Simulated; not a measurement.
Values are calculated unless marked as measured or tabulated.
Level of theory: scalar-relativistic Kohn-Sham, LB94 model potential, spin-unpolarised, spherical densities, finite nucleus; Fermi nuclear charge, rms radius of each element as measured or else 0.836 A^(1/3) + 0.57 fm (a radial shooting solver on a logarithmic mesh with Libxc functionals). Response by self-consistent Sternheimer equations with the Hartree and adiabatic LDA kernel, the relativistic mass of each level held fixed and spin-orbit coupling left out. For heavy and open-shell atoms this level of theory can miss by tens of per cent. Rank Tl, Hg3+, Eu2+, No, Ag, Zn, Hg (NIST ground configurations) by static dipole polarisability, largest first.

Answer. No 72.83, Tl 46.24, Ag 31.28, Zn 28.20, Hg 27.73, Eu2+ 9.106, Hg3+ 5.567 bohr^3.

Time and hardware: 7 timed runs behind this took 0.37 to 1.1 s of wall time each (median 0.71 s), on one thread (processor not recorded).
